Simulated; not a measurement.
The numbers below are computed, except where a source is named.
Isoelectronic series with 53 electrons, each ion in its NIST ground configuration. Level of theory: scalar-relativistic Kohn-Sham, r2SCAN, spin-polarised, spherical densities, finite nucleus; open shells are filled with parallel spins first (spin-orbit coupling, left out, can overturn this in heavy ions); meta-GGA in the generalised Kohn-Sham scheme; Fermi nuclear charge, rms radius of each element as measured or else 0.836 A^(1/3) + 0.57 fm (a radial shooting solver on a logarithmic mesh with Libxc functionals). Total energies (hartree) and orbital eigenvalues (eV) (* marks an orbital that is empty in some or all of the ions):

ion    configuration  E (hartree)   4f down*      4f up    4d down      4d up    4p down
Hf19+  [Kr] 4d10 4f7  -14941.6317  -468.1143  -481.2929  -670.2272  -682.4283  -851.0396
Ir24+  [Kr] 4d10 4f7  -17577.2399  -714.7425  -730.1894  -952.2594  -966.0678  -1168.059
Pb29+  [Kr] 4d10 4f7  -20472.6804  -1005.894  -1023.576  -1279.545  -1294.875  -1534.370
Fr34+  [Kr] 4d10 4f7  -23642.4050  -1340.865  -1360.759  -1651.795  -1668.600  -1950.347
U39+   [Kr] 4d10 4f7  -27104.3223  -1719.271  -1741.360  -2069.007  -2087.265  -2416.773
Bk44+  [Kr] 4d10 4f7  -30881.4102  -2140.895  -2165.164  -2531.333  -2551.032  -2934.700
No49+  [Kr] 4d10 4f7  -34999.1376  -2605.627  -2632.065  -3039.035  -3060.174  -3505.406

Timing: 7 timed runs behind this took 0.24 to 0.25 s of wall time each (median 0.25 s), on one thread (processor not recorded).
